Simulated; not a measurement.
Ba3+, configuration [Kr] 4d10 5s2 5p5.

All-electron calculation, scalar-relativistic Kohn-Sham, PBE, spin-unpolarised, spherical densities, point nucleus. Program: a radial shooting solver on a logarithmic mesh with Libxc functionals.

Energy parts (eV):
total: -221328.19
kinetic: 233661.46
electron-nucleus: -534207.31
Hartree: 84570.94
exchange-correlation: -5353.28

Orbitals (lengths in bohr, moments of r in powers of bohr; r(max) is where P^2 peaks):
orbital  occ.  eigenvalue (eV)   r(max)      <r^2>
1s          2        -37286.54  0.01642  0.0008883
2s          2        -5915.385  0.09287    0.01421
2p          6        -5306.915  0.07463    0.01129
3s          2        -1269.082   0.2663    0.09738
3p          6        -1074.037   0.2606    0.09744
3d         10        -790.8541   0.2151    0.08387
4s          2        -269.5920   0.6249     0.5119
4p          6        -206.6593   0.6535     0.5814
4d         10        -115.2642   0.6949     0.7407
5s          2         -57.8211    1.459      2.877
5p          5         -42.1487    1.641      3.775

The highest occupied level is 5p at -42.149 eV. For comparison, the ionisation energy in NIST's Atomic Spectra Database is 47.0 eV (semi-empirical). In exact Kohn-Sham theory the highest level is minus the ionisation energy, but local and semilocal functionals leave it too shallow, through self-interaction and a potential that decays too fast; potentials with the right tail come closer.

Beside tabulated values, note that spin-unpolarised runs miss the spin-polarisation part of the exchange energy of open shells.

Timing: the calculation behind this took 0.11 s on one thread of Arm Neoverse V2. The host was shared with other jobs, which can slow a run.
